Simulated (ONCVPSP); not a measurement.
## Building the ONCV potential for Pu (Z = 94) (PBEsol, scalar-relativistic).

Pu, optimised norm-conserving Vanderbilt (ONCV), made with ONCVPSP 4.0.1 (PBEsol, scalar-relativistic). Core [Xe] 4f14 5d10, reference 5f6 6s2 6p6 7s1.75 (charge +0.25). Waves: 6s+7s: rc 2.60 bohr, ncon 4, nbas 7, qcut 4.2 1/bohr, 2 projectors; 6p: rc 2.05 bohr, ncon 4, nbas 9, qcut 3.9 1/bohr, 1 projector; d scattering state at 0.16 Ha: rc 2.70 bohr, ncon 4, nbas 9, qcut 3.3 1/bohr, 2 projectors, debl 2.1 Ha; 5f: rc 1.20 bohr, ncon 3, nbas 7, qcut 9.4 1/bohr, 1 projector. Local part: polynomial inside 0.80 bohr (lpopt 5, dvloc0 -1 Ha). Core correction: none.

In the d channel the program set the typed energies aside and used 0.050, 2.150 Ha.

All-electron outer shells of the reference configuration (PBEsol, scalar-relativistic, ld1.x):

```json
{"shell": "6s", "level (eV)": "-50.53", "outermost node (bohr)": "0.75", "outermost maximum (bohr)": "1.29"}
{"shell": "6p", "level (eV)": "-23.87", "outermost node (bohr)": "0.85", "outermost maximum (bohr)": "1.56"}
{"shell": "7s", "level (eV)": "-5.09", "outermost node (bohr)": "1.69", "outermost maximum (bohr)": "3.43"}
{"shell": "5f", "level (eV)": "-3.43", "outermost node (bohr)": "0.42", "outermost maximum (bohr)": "0.99"}
```

Results:

| Property | Result |
| --- | --- |
| Cutoffs needed | 90 Ha and 193 Ha (the cutoffs (Ha) at which the residual kinetic energy of the hardest occupied pseudo-wave falls to 1 and 0.1 mHa per electron) |
| Ghost test | ghosts flagged at negative energy: s at -614.2 eV, p at -427.4 eV, d at -122.5 eV; no localised positive-energy state flagged; a true bound ghost makes a file unfit for plane-wave use |
| Configuration tests | 3 of 4 tests not solved or not reliable |

Generation and tests took about 17 s on one core of a shared server CPU.
